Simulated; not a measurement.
Species: CH$_{3}$O, charge 0, doublet.
wB97X-D3(BJ)/def2-SVP geometry:
```
C
O 1 1.2142
H 1 1.1178 2 122.08
H 1 1.1178 3 115.21 2 171.10
H 1 1.8530 3 86.63 4 84.67
```
Charge 0, spin multiplicity 2.

Hartree-Fock and CCSD correlation energies in hartree. Open shells are spin-unrestricted; no spin-orbit coupling. Cores are frozen in correlated methods. No relativity. The UHF reference of CH3O (saddle point or complex, doublet) is spin-contaminated (<S^2> up to 0.17 over the pure value in the sets run).

```tsv
basis	X	E(HF)	E(corr, CCSD)
cc-pVTZ	3	-114.40123	-0.40826
cc-pVQZ	4	-114.41032	-0.43329
cc-pV5Z	5	-114.41255	withheld
```

**Question.** Fit E(corr) = E∞ + A/X³ to X = 3 and 4, predict X = 5, and compare with the run.

**Answer.** A = (-0.40826 - (-0.43329))/(1/27 - 1/64) = 1.1690; E∞ = -0.43329 - A/64 = -0.45156; at X = 5, E∞ + A/125 = -0.44220. The run gave -0.44192, 0.28 mEh above the prediction. The same form on X = 4 and 5 gives E∞ = -0.45097, 0.58 mEh above the first estimate.
